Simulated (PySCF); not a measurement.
## Ac(SH)3 at several levels of theory

Computed with PySCF 2.14.0 (density fitting, no spin-orbit coupling) at the geometry relaxed with BP86:

```xyz
7
Ac(SH)3 (singlet)
Ac    0.0000    0.0000    0.1435
S     2.5971    0.4041    1.0781
H     2.6694   -0.8524    1.6129
S    -1.6485    2.0471    1.0781
H    -0.5965    2.7379    1.6129
S    -0.9486   -2.4512    1.0781
H    -2.0729   -1.8856    1.6129
```

```
    level                                                       basis    state  HOMO (eV)  gap (eV)  charge on Ac1 (e)  population of f-type functions on Ac1 (core shells left out)  dipole about the centre of mass (D)  largest force component (eV/Å)
     BP86    Ac Stuttgart RSC 1997 with ECP60, S def2-SVP, H def2-SVP  singlet      -6.13      3.28               0.48                                                          0.39                                 4.58                            0.02
     BLYP                                                    the same  singlet      -5.83      2.98               0.41                                                          0.41                                 4.56                            0.25
CAM-B3LYP                                                    the same  singlet      -8.42      6.71               0.61                                                          0.39                                 5.20                            0.35
    TPSSh                                                    the same  singlet      -6.60      4.07               0.69                                                          0.37                                 4.94                            0.26
     BP86  Ac Stuttgart RSC 1997 with ECP60, S def2-TZVP, H def2-TZVP  singlet      -6.15      3.29               0.95                                                          0.29                                 4.79                            0.21
```

Charges are Mulliken's, which hang on the basis. The relaxation used the grid (50, 194), these runs (75, 302) or, all-electron (x2c bases, spin-free X2C Hamiltonian), (99, 590).

Task: What does r2SCAN with Ac Stuttgart RSC 1997 with ECP60, S def2-SVP, H def2-SVP give here?

Result: state singlet, HOMO (eV) -6.32, gap (eV) 3.82, charge on Ac1 (e) 0.67, population of f-type functions on Ac1 (core shells left out) 0.38, dipole about the centre of mass (D) 4.92, largest force component (eV/Å) 0.29. Time: 11 s on 4 threads of Arm Neoverse V1 (shared host), from an already converged density.

In the first row's basis the gap widens with exact exchange: 3.0 to 3.8 eV for BLYP, BP86, r2SCAN (none); 4.1 eV for TPSSh (a fixed share); 6.7 eV for CAM-B3LYP (rising or full at long range).
